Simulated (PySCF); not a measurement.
## NMR problem set

All values are calculated (PySCF 2.14.0 with density-fitted response routines): geometry: GFN2-xTB, shielding tensors at PBE0/pcSseg-1 (GIAO), J couplings at B3LYP/pcJ-1. Equivalent nuclei averaged, no solvent, no relativistic terms, one conformer.

References, each an isolated molecule treated in the same way: TMS for ¹H, ¹³C. Multiplet labels drop J under 1 Hz and among equivalent protons, and merge close values. Unscaled 3J(H,H) run several per cent high. Splittings of carbon signals by F and P are missing where no couplings were computed. Where no couplings were computed, multiplicities follow the n + 1 count of equivalent neighbours, and m marks all less simple cases (inequivalent or close neighbours, rings, F or P nearby). One-bond C–F couplings are unscaled and too large by tens of Hz. Shifts are as computed. Against solution values, carbons near 30 ppm lie about +3 ppm off and those near 130 ppm about +5 ppm. Of 1211 compounds with measured shifts, 218 miss one by over three times the rms of a fit or turn the order of signals round; such compounds aren't used in these exercises.

**Question.** C₃H₂FN₃. ¹H NMR (600 MHz, computed): δ 9.29 (dd, J = 12.5, 6.6 Hz, 1H), 6.99 (dd, J = 6.6, 3.8 Hz, 1H). ¹³C{¹H} NMR (computed): δ 176.4 (C, d, J = 336.4 Hz), 155.7 (CH), 110.6 (CH, d, J = 17.1 Hz). Give a structure.

**Answer.** `n1ccc(F)nn1`. The formula gives 4 degrees of unsaturation (1 ring in the answer). 3 carbon signals for 3 carbons: no two carbons are equivalent. Carbon types of the structure: 1 × C, 2 × CH, which accounts for all hydrogens. δC 176.4: aromatic carbon bearing fluorine; σ withdrawal by the attached heteroatom moves it downfield of the ring CH carbons. δC 155.7: aromatic CH next to a ring nitrogen; the adjacent pyridine-type nitrogen withdraws density from it. δC 110.6: aromatic CH. δH 9.29: hydrogen on an aromatic CH next to a ring nitrogen; ring current plus the neighbouring ring nitrogen. The protons at 6.99 and 9.29 share a coupling of 6.6 Hz (vicinal, an ortho-type coupling).

The data come from this structure; uniqueness wasn't tested.

**Question.** C₄H₁₁O₂P. ¹H NMR (600 MHz, computed): δ 3.83 (s, 3H), 3.64 (m, 2H), 1.25 (m, 6H). ¹³C{¹H} NMR (computed): δ 77.4 (CH2), 62.1 (CH3), 17.2 (CH3). Identify the compound.

**Answer.** `COCP(C)(C)=O`. 3 carbon signals for 4 carbons: some carbons are equivalent by symmetry or fast rotation. Carbon types of the structure: 1 × CH2, 3 × CH3, which accounts for all hydrogens. δC 77.4: sp3 CH2 bonded to O and P; pulled downfield by the heteroatom. δC 62.1: methyl carbon bonded to O; pulled downfield by the heteroatom. δH 3.83: hydrogen on a methyl carbon bonded to O; its carbon carries O, which withdraws density. δH 3.64: hydrogen on an sp3 CH2 bonded to O and P; its carbon carries O, which withdraws density.

This is the structure that produced the data.

Wall times: PBE0/pcSseg-1 NMR shielding (2 runs, 9 to 18 atoms), 9.4 to 22 s each; B3LYP/pcJ-1 indirect spin-spin coupling (9 atoms), 37 s. They ran on one thread of AMD EPYC 9R14 or Arm Neoverse V1. Each time covers all that its run computed. The hosts were shared, so the times are rough.
